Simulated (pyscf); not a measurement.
H₃Si–Cl (SMILES [SiH3]Cl) + S=Bi–Cl (SMILES [S]=[Bi][Cl]) → H₃Si–S–Bi(Cl)–Cl (SMILES [SiH3][S][Bi]([Cl])[Cl]) (addition across a multiple bond or ene-type step; singlet surface; Cl–Si broken, Bi–Cl, S–Si formed). Single points on ωB97X-D3(BJ)/def2-SVP structures (PySCF, gas phase). Energies in kJ/mol from the separated reactants.

```
level                      barrier  reaction energy
----------------------  ----------  ---------------
PBE/def2-TZVP           (withheld)       (withheld)
r²SCAN/def2-TZVP              20.0           -118.7
PBE0-D3(BJ)/def2-TZVP          8.3           -131.5
M06-2X/def2-TZVP              19.5           -126.5
ωB97M-D3(BJ)/def2-TZVP        24.2           -121.9
HF/def2-TZVP            (withheld)            -95.1
```

Task: Some entries are withheld; supply them.

Result: 
- PBE/def2-TZVP, barrier: 23.2
- PBE/def2-TZVP, reaction energy: -104.1
- HF/def2-TZVP, barrier: 85.6

The functionals in the table span 15.9 kJ/mol in this barrier, from PBE0-D3(BJ) to ωB97M-D3(BJ). On the reactant side the descent ends in an adduct with a Bi–Cl contact, 41.1 kJ/mol under the separated species and 32.1 kJ/mol under the saddle at ωB97X-D3(BJ)/def2-TZVP. What is counted as formed (Bi–Cl) is already present as a longer contact in the reactant adduct; forming that adduct is a step of its own. At ωB97X-D3(BJ) the barrier from the zero used here is -9.0 kJ/mol. This is the saddle that the search found; another between the same sides may lie lower. Elements past Kr carry the def2 core potentials, without spin-orbit coupling.
